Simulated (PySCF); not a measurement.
C3H8AsN.
Structure used (GFN2-xTB), in Å, numbered top down from 1:
```
atom  x, y, z in Å
N1     1.197    1.375    0.429
C2     1.323    0.139    0.251
C3     0.446   -0.550   -0.736
C4    -0.868   -0.960   -0.058
As5   -2.082    0.526    0.443
H6     1.791    1.787    1.146
H7     2.013   -0.507    0.814
H8     0.226    0.138   -1.554
H9     0.951   -1.435   -1.131
H10   -1.426   -1.612   -0.740
H11   -0.657   -1.552    0.839
H12   -1.050    1.369    1.110
H13   -1.868    1.284   -0.831
```

The closed-shell ground state was solved at several levels (PySCF, density fitting, gas phase). Relativistic effects, spin–orbit coupling among them, are left out although an element past zinc is present.

```tsv
level	basis functions	total energy (Eh)	HOMO (eV)	LUMO (eV)	gap (eV)	dipole (D)
CAM-B3LYP/def2-SVPD	182	-2409.3534	-8.13	0.70	8.83	2.49
PBE0/pcSseg-1	149	-2408.9829	-6.84	-0.26	6.58	2.45
```

Problem. What might B3LYP/pcJ-1 (pcSseg-1 on As) (229 basis functions) give for the same quantities?

Solution. Total energy -2409.5502 Eh, HOMO -6.61 eV, LUMO -0.48 eV, gap 6.13 eV, dipole 2.39 D.

Problem. Over all these levels, which gives the widest orbital gap and which the narrowest?

Solution. CAM-B3LYP/def2-SVPD (range-separated hybrid) has the widest, 8.83 eV, and B3LYP/pcJ-1 (pcSseg-1 on As) (global hybrid, 20 % exact exchange) the narrowest, 6.13 eV. Functional and basis both differ between the two, so the spread mixes both effects.

Problem. How far do the dipole and the HOMO energy spread over the levels?

Solution. The dipole runs from 2.39 to 2.49 D (mean 2.44 D) and the HOMO from -8.13 to -6.61 eV.

One conformer stands for the species.

Cost: 3 timed runs behind this (inputs of 13 atoms) took 31 to 81 s of wall time each, on one thread of Arm Neoverse N1. Of these: PBE0/pcSseg-1 NMR shielding, 31 s; TDDFT CAM-B3LYP/def2-SVPD, 58 s. The times give a sense of scale, and aren't a controlled comparison. The hosts were shared with other jobs.
